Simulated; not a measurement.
C₂H₇FOSSi (`CO[SiH](F)SC`). Charge 0, multiplicity 1.

Z-matrix (Å, degrees):
```
C
O 1 1.412
H 1 1.095 2 111.2
H 1 1.090 2 107.9 3 119.1
H 1 1.094 2 111.4 3 -121.5
Si 2 1.620 1 126.0 3 63.1
S 6 2.109 2 109.5 1 60.6
F 6 1.589 2 105.7 1 -178.4
H 6 1.483 2 113.6 1 -62.3
C 7 1.819 6 98.9 2 -168.1
H 10 1.089 7 110.8 6 -77.6
H 10 1.090 7 111.1 6 45.0
H 10 1.089 7 106.8 6 163.5
```

(1) Give the diagnostics of a CCSD(T)/def2-TZVPP run (frozen core). (An estimate is asked.)

Answers

(1) The calculation gave: T1 = 0.0113, largest single amplitude 0.013, largest double 0.015, (T) share of the correlation energy 3.6 %, 9 CCSD cycles. The RHF solution is stable towards an unrestricted one. T1 lies under the customary mark of 0.02 for closed shells.
